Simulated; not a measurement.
Reactions of `CCB(C)F`.

Computed with an electronic-structure code on PBE0-D4/def2-TZVP structures; ΔE is electronic, products minus reactants. CCSD(T)/CBS is the MP2 limit (def2-TZVPP, def2-QZVPP) plus CCSD(T) − MP2 in def2-TZVPP, frozen cores. This one scheme is used for every species. Functionals use def2-TZVPP. For Br outer-core shells are correlated without core-valence functions, which leaves a few kJ/mol of doubt a bond. Scalar relativity is left out up to krypton. Each species was taken in one conformer, which may not be the lowest.

```
                                            reaction  CCSD(T)/CBS(def2) (kJ/mol)
                   `CCB(C)F` + NH₃ → `CB(N)F` + `CC`                        -121
`CCB(C)F` + `F[BH][AlH2]` → `CBCC` + `F[BH][AlH][F]`                         -39
                   `CCB(C)F` + H₂O → `CCB(C)O` + H–F                          10
                               `CCB(C)F` → `CBC(C)F`                         234
                       `CCB(C)F` + H₂ → `CBF` + `CC`                           ?
                  `CCB(C)F` + HBr → `CCB(F)Br` + CH₄                         -83
           `CCB(C)F` + `OC(O)F` → `CCOC(O)F` + `CBF`                          80
                             `CCB(C)F` → `BC(C)(C)F`                           ?
                                 `CCB(C)F` → `CBCCF`                           ?
                   `CCB(C)F` + BH₃ → `BB(C)CC` + H–F                         159
```

Q: Fill in the missing values. (Best estimate.)

A: The calculation gave: `CCB(C)F` + H₂ → `CBF` + `CC`: -15.0 kJ/mol; `CCB(C)F` → `BC(C)(C)F`: +275.8 kJ/mol; `CCB(C)F` → `CBCCF`: +230.8 kJ/mol.

Largest T1 diagnostic: 0.014, for `F[BH][AlH][F]`.

Wall times of runs on species here (2 to 15 atoms): PBE0-D4/def2-TZVPP single point (22 runs), 0.05 to 4.7 s each on 2 to 4 threads, plus one NVIDIA H100 GPU for one of the runs; PBE0-D4/def2-TZVP vibrational analysis (18 runs), 0.15 s to 3.1 min each on 2 to 4 threads. They ran on various AMD EPYC, Arm Neoverse and Intel Xeon processors (where recorded). Some hosts and some GPUs were shared with other jobs. The program was a development build.
